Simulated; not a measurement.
Values are calculated unless marked as measured or tabulated.
Charge is removed step by step from the 6s level of Fr3+, starting from [Hg] 6p4. Code: a radial shooting solver on a logarithmic mesh with Libxc functionals. Model: scalar-relativistic Kohn-Sham, PBE, spin-unpolarised, spherical densities, finite nucleus; Fermi nuclear charge, rms radius 5.6951 fm.

removed (e)  E - E(0) (eV)  eigenvalue (eV)  E minus straight line (eV)
0                    0.000          -54.604                       0.000
0.125                6.917          -56.119                      -0.671
0.25                14.024          -57.642                      -1.153
0.375               21.322          -59.173                      -1.443
0.5                 28.812          -60.712                      -1.542
0.625               36.494          -62.259                      -1.448
0.75                44.370          -63.813                      -1.160
0.875               52.441          -65.375                      -0.678
1                   60.707          -66.944                       0.000

Removing the whole electron costs 60.707 eV by Delta-SCF, against 54.604 eV from minus the eigenvalue at the starting occupation. Slater's transition state (half an electron removed) gives 60.712 eV. Integrating minus the eigenvalue over the occupation (Janak's theorem) gives 60.733 eV. In this scalar-relativistic scheme the density is built from large components alone, so the theorem holds only approximately. The mean slope of the eigenvalue, de/dn, is 12.3 eV per electron.

Timing: 9 timed runs behind this needed 0.14 to 0.15 s of wall time each (median 0.14 s), on one thread (processor not recorded).
